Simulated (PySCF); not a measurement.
# Spinor energies of Po⁴⁺ (polonium, charge +4)

Start: [Xe] 4f14 5d10 6s2. Calculated with PySCF 2.14 in x2c-TZVPall-2c: generalised Hartree-Fock with the X2C-1e Hamiltonian and a Gaussian nucleus; one run each with spin-orbit coupling (SO) switched off, then screened by Boettger's factors.

```
spinor shell  electrons  ε, spin-free (eV)  ε, screened SO (eV)  weight of nominal j (screened SO)  rms radius, screened SO (bohr)
       1s1/2          2           -93686.2             -93641.4                              1.000                          0.0175
       2s1/2          2           -17106.0             -17091.9                              1.000                          0.0706
       2p1/2          2           -14621.9             -16405.9                              1.000                          0.0596
       2p3/2          4           -14621.9             -13945.0                              1.000                          0.0681
       3s1/2          2            -4258.2              -4253.6                              1.000                           0.180
       3p1/2          2            -3540.7              -3944.2                              1.000                           0.172
       3p3/2          4            -3540.7              -3384.0                              1.000                           0.189
       3d3/2          4            -2815.9              -2884.6                              1.000                           0.165
       3d5/2          6            -2815.9              -2766.6                              1.000                           0.170
       4s1/2          2            -1062.6              -1061.1                              1.000                           0.393
       4p1/2          2            -823.54              -924.87                              1.000                           0.396
       4d3/2          4            -547.03              -562.67                              1.000                           0.437
       4d5/2          6            -547.03              -535.65                              1.000                           0.448
       4f5/2          6            -242.28              -245.06                              1.000                           0.465
       4f7/2          8            -242.28              -239.11                              1.000                           0.467
       5s1/2          2            -237.75              -237.53                              1.000                           0.865
       5p1/2          2            -167.06              -187.14                              1.000                           0.924
       5p3/2          4            -167.06              -159.29                              1.000                            1.01
       5d3/2          4            -82.968              -85.232                              1.000                            1.21
       5d5/2          6            -82.968              -81.416                              1.000                            1.25
       6s1/2          2            -57.020              -57.039                              1.000                            2.03
```

Question: Where does 4p3/2 lie, and what is the 4p spin-orbit splitting (screened SO)?

Answer: At -783.94 eV, 140.93 eV above 4p1/2.

```tsv
quantity	spin-free	screened SO
E (hartree)	-22171.87295	-22216.54250
M_J	0	0
⟨J²⟩	0.000	0.000
⟨L²⟩	0.000	0.215
⟨S²⟩	0.000	0.215
```

Breit and QED terms are absent; they matter most for the inner s and p1/2 levels.

Densities and radii are taken from the X2C orbitals without a picture-change correction, which distorts them close to the nucleus.

Without spin-orbit coupling the j labels of p, d and f shells carry no meaning; the spin-free column gives the mean over the occupied spinors of each nl shell.
